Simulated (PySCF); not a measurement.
C7H4FN.
SMILES with atom numbers: `[N:1]#[C:2]/[CH:3]=[C:4]1/[CH:5]=[CH:6][CH:7]=[C:8]1[F:9]`

Probes without a nucleus sit at each ring's centroid and 1 Å off its mean plane on both sides; NICS is minus the shielding there, NICSzz its component along the normal. Level: GIAO PBE0/pcSseg-1 (PySCF, non-relativistic, gas phase) on the GFN2-xTB geometry, one conformer.

Ring bond lengths (Å), with Mayer bond orders in brackets: C4–C5 1.458 (1.05), C5–C6 1.345 (1.72), C6–C7 1.460 (1.07), C7–C8 1.342 (1.74), C8–C4 1.468 (1.04).

Task: What do the NICS probes read (ppm)?

Result: 
| ring | type | NICS(0) | NICS(1), two faces | NICS(1)zz, two faces | rms pucker (Å) | centre to ring atoms, mean (Å) |
| --- | --- | --- | --- | --- | --- | --- |
| C4–C5–C6–C7–C8 | 5-membered carbocycle; formal bonds 2 double, 3 single | 3.1 | 0.1 / 0.1 | 8.0 / 8.0 | 0.00 | 1.20 |

Task: What do they say, and how far can they be read as aromaticity?

Result: 
- C4–C5–C6–C7–C8: mean NICS(1)zz 8.0 ppm, deshielded. That is too small in size for a clear verdict by the NICS criterion.

Task: And the bond-length index? HOMA = 1 − mean of α(R − Ropt)² over the ring bonds, with Krygowski's 1993 parameters (CC: Ropt 1.388 Å, α 257.7 Å⁻²).

Result: 
- C4–C5–C6–C7–C8: HOMA -0.05 = 1 − EN − GEO, with mean bond length 1.414 Å, EN = α(Ropt − mean)² = 0.180 and GEO = α × variance = 0.868. The geometric and the magnetic index point the same way.

Run time: the PBE0/pcSseg-1 NMR shielding run behind this (13 atoms in its input) took 69 s of wall time on one thread of Intel Xeon at 2.5 GHz, with a peak memory of 0.77 GiB. The host was shared with other jobs.
